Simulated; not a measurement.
Basis sets compared for cis-MoCpCl(PEt3)(CO)2 (C₁₃H₂₀ClMoO₂P). Total charge 0; singlet. Geometry PBE-D4/def2-SVP. The program on 2 threads of AMD EPYC 7R13 on a shared host and a share (18 GiB) of an NVIDIA H100 80GB HBM3; times are rough, and most runs start from earlier orbitals.

```
atom   x (Å)   y (Å)   z (Å)
  C1  -1.784   0.135   2.174
  C2  -2.419   1.383   1.912
  C3  -1.628   2.430   2.478
  C4  -0.492   1.824   3.123
  C5  -0.583   0.400   2.922
  C6   0.801  -0.108  -2.303
  C7   2.039   0.786  -2.339
  C8   1.532  -1.683   0.068
  C9   1.838  -2.945  -0.741
 C10  -1.177  -1.715  -0.869
 C11  -2.525  -1.146  -1.306
 C12   1.696   1.213   1.156
 C13   0.569   3.161   0.408
Cl14  -1.497   2.014  -1.175
Mo15  -0.218   1.433   0.905
 O16   2.856   1.123   1.345
 O17   1.038   4.203   0.162
 P18   0.230  -0.521  -0.589
 H19  -2.161  -0.852   1.882
 H20  -3.323   1.528   1.309
 H21  -1.865   3.500   2.449
 H22   0.276   2.347   3.706
 H23   0.103  -0.352   3.329
 H24   0.962  -1.067  -2.842
 H25  -0.062   0.407  -2.771
 H26   2.916   0.317  -1.848
 H27   2.322   1.010  -3.387
 H28   1.838   1.748  -1.827
 H29   1.199  -1.938   1.098
 H30   2.448  -1.073   0.201
 H31   0.966  -3.626  -0.813
 H32   2.168  -2.707  -1.773
 H33   2.659  -3.517  -0.261
 H34  -0.811  -2.456  -1.611
 H35  -1.276  -2.267   0.092
 H36  -2.460  -0.635  -2.285
 H37  -3.271  -1.963  -1.390
 H38  -2.904  -0.392  -0.590
```

In the def2 sets Mo takes a core potential; there is no spin–orbit coupling. Single mean-field runs in def2-TZVP are fitted with def2-universal-jkfit.

Binding counts from free atoms (C triplet, Cl doublet, Mo septet, O triplet, P quartet, H doublet) in the same basis, without a counterpoise term.

| level | functions | energy (Eh) | HOMO (eV) | LUMO (eV) | binding per atom (eV) | wall time |
| --- | --- | --- | --- | --- | --- | --- |
| PBE-D4/def2-SVP | 377 | -1525.9714 | -4.61 | -2.26 | 4.67 | 3.6 s |
| PBE0-D4/def2-SVP | 377 | -1526.0468 | -5.68 | -1.46 | 4.55 | 4.5 s |

(1) Estimate the rows for PBE-D4/def2-TZVP (with forces), PBE0-D4/def2-TZVP.

Results:

(1) 
```csv
level,functions,energy (Eh),HOMO (eV),LUMO (eV),binding per atom (eV),wall time
PBE-D4/def2-TZVP (with forces),699,-1526.9900,-4.71,-2.39,4.62,7 s
PBE0-D4/def2-TZVP,699,-1527.0540,-5.72,-1.54,4.50,7.5 s
```
